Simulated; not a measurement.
The numbers below are computed, except where a source is named.
F III, 7 electrons, occupied as [He] 2s2 2p3. Code: a radial shooting solver on a logarithmic mesh with Libxc functionals. Model: scalar-relativistic Kohn-Sham, exchange-only r2SCAN, spin-unpolarised, spherical densities, finite nucleus; meta-GGA in the generalised Kohn-Sham scheme; Fermi nuclear charge, rms radius 2.8976 fm.

Local quantities along the radius. ELF = 1/(1 + alpha^2) is the electron localisation function; alpha = (tau - tau_W)/tau_unif compares the Pauli kinetic energy density with that of the uniform gas. tau is taken from the large components.

```
   r/bohr * ELF (the largest magnitude, 1, reaches the edge; | marks zero)
 0.009213 |                                                      *
  0.01022 |                                                      *
  0.01134 |                                                      *
  0.01249 |                                                      *
  0.01385 |                                                      *
  0.01537 |                                                      *
  0.01706 |                                                      *
  0.01878 |                                                      *
  0.02083 |                                                      *
  0.02312 |                                                      *
  0.02545 |                                                      *
  0.02824 |                                                      *
  0.03133 |                                                      *
  0.03449 |                                                      *
  0.03827 |                                                      *
  0.04246 |                                                      *
  0.04674 |                                                      *
  0.05186 |                                                      *
  0.05755 |                                                      *
  0.06335 |                                                      *
  0.07029 |                                                      *
  0.07799 |                                                      *
  0.08585 |                                                      *
  0.09526 |                                                      *
   0.1057 |                                                      *
   0.1164 |                                                      *
   0.1291 |                                                      *
   0.1433 |                                                     *
    0.159 |                                                     *
    0.175 |                                                   *
   0.1942 |                                               *
   0.2154 |                                       *
   0.2371 |                           *
   0.2631 |               *
    0.292 |        *
   0.3214 |     *
   0.3566 |     *
   0.3957 |       *
   0.4356 |           *
   0.4833 |                    *
   0.5363 |                              *
   0.5903 |                                     *
    0.655 |                                          *
   0.7268 |                                             *
      0.8 |                                              *
   0.8877 |                                              *
    0.985 |                                              *
    1.084 |                                             *
    1.203 |                                           *
    1.335 |                                        *
    1.481 |                                    *
     1.63 |                             *
    1.809 |                     *
    2.007 |            *
     2.21 |      *
    2.452 |  *
    2.721 |*
    2.995 *
    3.323 *
```

On this mesh the ELF has minima near r = 0.36 bohr, which separate the shells, and maxima near 0.89 (0.86).

The calculation behind this needed 0.06 s (wall time) on one thread (processor not recorded).
